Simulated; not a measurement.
Values are calculated unless marked as measured or tabulated.
Bk I, configuration [Rn] 5f9 7s2 (the NIST ground configuration).

Level of theory: scalar-relativistic Kohn-Sham, PBE, spin-unpolarised, spherical densities, point nucleus (a radial shooting solver on a logarithmic mesh with Libxc functionals).

Energy parts (hartree):
part                       energy
total                 -32077.4485
kinetic                38747.6182
electron-nucleus      -82149.1532
Hartree                11844.2877
exchange-correlation    -520.2012

Orbitals (lengths in bohr, moments of r in powers of bohr; r(90%) holds 90 % of the orbital's charge):
orbital  occ.  eigenvalue (hartree)       <r^4>  r(90%)
1s          2             -4864.587   1.460e-07  0.0234
2s          2             -928.4099  0.00001947  0.0826
2p          6             -754.7911  0.00001887  0.0819
3s          2             -238.3151   0.0006856   0.200
3p          6             -190.7714   0.0008570   0.212
3d         10             -153.1546   0.0006667   0.200
4s          2             -62.55133     0.01348   0.419
4p          6             -47.07353     0.01932   0.460
4d         10             -32.75791     0.02388   0.487
4f         14             -18.00673     0.02527   0.495
5s          2             -14.17425      0.2270   0.846
5p          6              -9.27348      0.3824   0.965
5d         10              -4.46069      0.7542    1.15
6s          2              -2.00122       5.631    1.89
6p          6              -0.87225       15.96    2.45
7s          2              -0.14472       526.9    5.92
5f          9              -0.13144       11.05    2.05

The highest occupied level is 5f at -3.577 eV. For comparison, the ionisation energy in NIST's Atomic Spectra Database is 6.198 eV (measured). In exact Kohn-Sham theory the highest level is minus the ionisation energy, but local and semilocal functionals leave it too shallow, through self-interaction and a potential that decays too fast; potentials with the right tail come closer.

Beside tabulated values, note that spin-unpolarised runs miss the spin-polarisation part of the exchange energy of open shells, and scalar-relativistic runs lack spin-orbit coupling.

Cost: the run behind this took 0.2 s on one thread (processor not recorded).
